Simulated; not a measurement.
Harmonic frequencies (cm⁻¹) at PBE0-D4/def2-TZVP from the program: 55, 105, 201, 287, 423, 553, 658, 696, 775, 791, 868, 888, 994, 1014, 1068, 1104, 1169, 1518, 1797, 2175, 2177, 3067, 3136, 3292.

Each molecule was computed in one conformer, which needn't be the lowest.

**Question.** Which molecule is it?
A. `F[CH]1C=[CH][GeH2]1`
B. `[F][GeH2][C]1=CC1`
C. `FC1=[CH][GeH2][CH2]1`
D. `BN1C[SiH2]1`

**Answer.** B.

Wall times of runs on species here: PBE0-D4/def2-TZVP vibrational analysis (4 runs), 1.9 to 3.6 min each. They ran on 2 to 4 threads of various AMD EPYC, Arm Neoverse and Intel Xeon processors (where recorded). Some shared hosts; development build.
